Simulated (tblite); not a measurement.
A geometry optimisation, step by step.

Compound: C5H11NSi3.
SMILES with atom numbers: `[CH2:1]=[CH:2][CH2:3][Si:4]1([C:5]#[N:6])[SiH2:7][CH2:8][SiH2:9]1` (hydrogens: H10, H11 on C1; H12 on C2; H13, H14 on C3; H15, H16 on Si7; H17, H18 on C8; H19, H20 on Si9)

Computed with GFN2-xTB (tblite), gas phase: L-BFGS steps from a force-field or distance-geometry start until the largest atomic force falls under 0.01 eV/Å. 6 of its 190 geometries are shown.

Step 0: E = -659.8160 eV, largest atomic force 2.637 eV/Å
```
atom  x, y, z in Å  |  force x, y, z in eV/Å
C1      3.032   -0.002   -1.665   -1.391  -0.353   1.126
C2      2.026   -0.528   -0.929    1.162   0.423  -1.105
C3      1.594    0.122    0.341    2.115  -0.537   0.324
Si4    -0.171    0.648    0.383    0.564   0.285   0.905
C5     -0.440    2.205    1.275   -0.047   2.427   1.030
N6     -0.621    3.220    1.810    0.155  -1.328  -0.618
Si7    -1.446    0.283   -1.373   -0.860   0.984  -2.112
C8     -2.542   -0.825   -0.319   -1.394  -1.147  -1.133
Si9    -1.583   -0.877    1.269    0.250  -0.532   2.177
H10     3.358   -0.464   -2.578    0.136   0.115  -0.021
H11     3.493    0.933   -1.324   -0.109  -0.600  -0.411
H12     1.535   -1.470   -1.236    0.292   0.655   0.258
H13     1.793   -0.620    1.144   -0.134   0.480  -0.185
H14     2.273    0.981    0.508   -0.306  -0.366   0.103
H15    -0.840   -0.382   -2.507   -0.044  -0.094  -0.308
H16    -2.180    1.513   -1.695   -0.068  -0.127  -0.334
H17    -3.561   -0.392   -0.198    0.583  -0.643  -0.190
H18    -2.608   -1.837   -0.812   -0.455   0.876   0.571
H19    -0.806   -2.106    1.508   -0.394  -0.132   0.070
H20    -2.313   -0.393    2.453   -0.056  -0.385  -0.148
```

Step 38: E = -660.6335 eV, largest atomic force 0.084 eV/Å
```
atom  x, y, z in Å  |  force x, y, z in eV/Å
C1      3.021    0.033   -1.705   -0.033  -0.008  -0.016
C2      2.137   -0.446   -0.848    0.009  -0.008   0.032
C3      1.761    0.202    0.435   -0.019  -0.013   0.018
Si4    -0.136    0.587    0.472    0.076   0.028  -0.021
C5     -0.220    2.275    1.274   -0.014  -0.023  -0.005
N6     -0.327    3.314    1.752    0.016   0.003   0.009
Si7    -1.517    0.345   -1.425    0.007   0.007   0.008
C8     -2.584   -0.863   -0.354    0.028  -0.005  -0.004
Si9    -1.657   -0.990    1.338   -0.027  -0.002  -0.017
H10     3.239   -0.470   -2.630    0.043   0.001  -0.021
H11     3.564    0.944   -1.514   -0.043  -0.006  -0.004
H12     1.619   -1.374   -1.067    0.015   0.012   0.004
H13     1.985   -0.483    1.257   -0.010   0.010   0.010
H14     2.360    1.101    0.591   -0.066  -0.010  -0.024
H15    -0.941   -0.324   -2.598   -0.017   0.006   0.007
H16    -2.315    1.470   -1.917    0.002   0.020  -0.021
H17    -3.600   -0.488   -0.223    0.048   0.002   0.003
H18    -2.705   -1.834   -0.834    0.009   0.002   0.017
H19    -1.165   -2.352    1.586   -0.012   0.000   0.004
H20    -2.521   -0.636    2.466   -0.011  -0.016   0.020
```

Step 76: E = -660.6512 eV, largest atomic force 0.042 eV/Å
```
atom  x, y, z in Å  |  force x, y, z in eV/Å
C1      2.875    0.013   -1.750   -0.008  -0.008  -0.007
C2      2.193   -0.517   -0.749    0.021  -0.001  -0.013
C3      1.776    0.229    0.465    0.009  -0.004  -0.014
Si4    -0.122    0.582    0.459   -0.040   0.008   0.011
C5     -0.177    2.239    1.329   -0.012  -0.015   0.009
N6     -0.218    3.254    1.864   -0.013   0.009  -0.004
Si7    -1.490    0.371   -1.451    0.021   0.023   0.021
C8     -2.563   -0.845   -0.401    0.001  -0.021   0.025
Si9    -1.657   -0.995    1.301   -0.025  -0.021   0.008
H10     3.153   -0.552   -2.623   -0.019  -0.025   0.003
H11     3.195    1.043   -1.733   -0.014  -0.010   0.020
H12     1.884   -1.555   -0.789    0.001   0.017  -0.009
H13     2.014   -0.356    1.355    0.027   0.009   0.008
H14     2.320    1.171    0.529    0.014   0.007   0.000
H15    -0.905   -0.277   -2.629   -0.005  -0.006  -0.009
H16    -2.273    1.515   -1.923    0.004   0.007  -0.015
H17    -3.577   -0.467   -0.270    0.007   0.011  -0.014
H18    -2.686   -1.815   -0.880    0.009   0.006  -0.035
H19    -1.197   -2.370    1.539    0.001   0.020   0.004
H20    -2.550   -0.657    2.413    0.020  -0.006   0.011
```

Step 113: E = -660.6687 eV, largest atomic force 0.027 eV/Å
```
atom  x, y, z in Å  |  force x, y, z in eV/Å
C1      2.582   -0.159   -1.824   -0.002  -0.007  -0.001
C2      2.205   -0.570   -0.626    0.003   0.010   0.007
C3      1.842    0.338    0.492   -0.008   0.008  -0.002
Si4    -0.072    0.586    0.558   -0.001   0.010  -0.002
C5     -0.257    2.198    1.493    0.020   0.000  -0.014
N6     -0.415    3.196    2.038    0.006  -0.024   0.010
Si7    -1.337    0.465   -1.420   -0.014   0.007  -0.016
C8     -2.462   -0.797   -0.481    0.000   0.008  -0.009
Si9    -1.628   -1.051    1.242    0.011   0.001   0.007
H10     2.816   -0.845   -2.619    0.007  -0.006   0.007
H11     2.684    0.890   -2.054   -0.003  -0.006   0.004
H12     2.112   -1.630   -0.422   -0.022   0.001   0.006
H13     2.195   -0.071    1.439   -0.001   0.000   0.025
H14     2.312    1.312    0.354    0.006   0.006  -0.012
H15    -0.714   -0.147   -2.599    0.001   0.004  -0.002
H16    -2.092    1.629   -1.893   -0.011   0.000  -0.010
H17    -3.473   -0.404   -0.374   -0.012  -0.017   0.016
H18    -2.579   -1.734   -1.022    0.001   0.005  -0.018
H19    -1.179   -2.437    1.425    0.010   0.008   0.001
H20    -2.545   -0.757    2.347    0.010  -0.008   0.000
```

Step 151: E = -660.6872 eV, largest atomic force 0.046 eV/Å
```
atom  x, y, z in Å  |  force x, y, z in eV/Å
C1      2.487   -0.419   -1.764    0.001  -0.011   0.008
C2      2.095   -0.593   -0.514    0.014   0.014   0.009
C3      1.799    0.507    0.436    0.001   0.005   0.011
Si4    -0.112    0.740    0.552   -0.018  -0.034   0.013
C5     -0.271    2.239    1.661    0.009  -0.037  -0.026
N6     -0.398    3.144    2.355   -0.012   0.038   0.011
Si7    -1.375    0.609   -1.432    0.017   0.016  -0.012
C8     -2.389   -0.782   -0.555    0.001   0.005   0.001
Si9    -1.498   -1.080    1.133    0.005  -0.001   0.032
H10     2.666   -1.248   -2.426    0.009  -0.011  -0.019
H11     2.661    0.564   -2.173   -0.003  -0.003   0.015
H12     1.927   -1.592   -0.133    0.006  -0.014  -0.002
H13     2.200    0.274    1.424   -0.010   0.013  -0.025
H14     2.259    1.436    0.099    0.008   0.000   0.000
H15    -0.667    0.084   -2.605   -0.002   0.012  -0.007
H16    -2.219    1.710   -1.904   -0.011   0.014   0.013
H17    -3.421   -0.470   -0.404   -0.006  -0.020   0.006
H18    -2.449   -1.689   -1.154   -0.017   0.004  -0.004
H19    -0.893   -2.418    1.179    0.009   0.003   0.002
H20    -2.409   -1.006    2.280    0.000   0.007  -0.026
```

Step 189: E = -660.6947 eV, largest atomic force 0.009 eV/Å
```
atom  x, y, z in Å  |  force x, y, z in eV/Å
C1      2.490   -0.561   -1.710   -0.004   0.001   0.001
C2      2.129   -0.625   -0.440    0.006  -0.002  -0.006
C3      1.808    0.552    0.403   -0.004  -0.001  -0.003
Si4    -0.105    0.741    0.544   -0.001  -0.001   0.001
C5     -0.285    2.233    1.658    0.000   0.004   0.006
N6     -0.437    3.147    2.335    0.001  -0.002   0.001
Si7    -1.440    0.718   -1.396   -0.001  -0.001   0.001
C8     -2.366   -0.777   -0.595    0.000  -0.005   0.000
Si9    -1.456   -1.116    1.075    0.005  -0.002  -0.006
H10     2.692   -1.442   -2.295    0.000   0.002   0.005
H11     2.613    0.385   -2.213    0.000  -0.004  -0.002
H12     2.012   -1.588    0.042    0.000   0.006  -0.003
H13     2.235    0.432    1.399    0.000   0.001   0.004
H14     2.231    1.458   -0.034    0.003  -0.001   0.001
H15    -0.800    0.350   -2.664   -0.004  -0.003  -0.003
H16    -2.349    1.831   -1.688    0.004   0.002   0.001
H17    -3.419   -0.548   -0.430   -0.003   0.001   0.000
H18    -2.367   -1.652   -1.244    0.001  -0.001  -0.003
H19    -0.827   -2.444    1.084    0.000   0.002   0.004
H20    -2.365   -1.081    2.224   -0.004   0.003   0.001
```

Task: Summarise the path.

Result: The energy falls by 84.79 kJ/mol from step 0 to step 189; nine tenths of that is first reached at step 22. It rises by more than 0.2 meV at step 97. The largest force goes from 2.637 to 0.009 eV/Å. Among the bonds Si4–Si7 changes most, from 2.201 to 2.355 Å; the atoms move by 0.741 Å rms after alignment.

The cost below is that of the whole relaxation. Hardware: an Arm Neoverse V2 with one thread, no GPU, shared host with 192 logical CPUs at a one-minute load of 387. Cost: 2.0 s.
